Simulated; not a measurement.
Q: Pa26+, 65 electrons, occupied as [Kr] 4d10 4f14 5s2 5p3 (the NIST ground configuration). Calculated with a radial shooting solver on a logarithmic mesh with Libxc functionals: scalar-relativistic Kohn-Sham, LB94 model potential, spin-polarised, spherical densities, finite nucleus; open shells are filled with parallel spins first (spin-orbit coupling, left out, can overturn this in heavy ions); Fermi nuclear charge, rms radius 5.6995 fm. Some entries of the table are withheld. Estimate them.

orbital,occ.,eigenvalue (eV),<1/r> (bohr^-1)
1s up,1,-113937.8,120.4
1s down,1,-113937.8,120.4
2s up,1,-21802.95,28.38
2s down,1,-21802.35,28.37
2p up,3,-18314.24,23.87
2p down,3,-18313.41,23.87
3s up,1,-5995.087,10.48
3s down,1,-5994.421,10.47
3p up,3,-5022.897,9.208
3p down,3,-5022.255,9.207
3d up,5,-4163.580,8.561
3d down,5,-4163.056,8.561
4s up,1,-2003.835,4.582
4s down,1,-2003.180,4.579
4p up,3,-1684.723,4.052
4p down,3,-1684.418,4.048
4d down,5,-1358.048,3.675
4d up,5,-1358.048,3.680
4f down,7,-1011.090,3.362
4f up,7,-1011.057,3.366
5s down,1,(1),2.238
5s up,1,(2),2.225
5p up,3,-796.2151,1.995
5p down,0,-795.6878,2.008
5d up,0,-672.1512,1.794
5d down,0,-670.7397,1.808
6s up,0,-529.9287,1.325
6s down,0,-527.5466,1.320

A: 
(1) 5s down eigenvalue (eV): -909.5417
(2) 5s up eigenvalue (eV): -909.0159

Timing: the run behind this took 0.27 s (wall time) on one thread (processor not recorded).
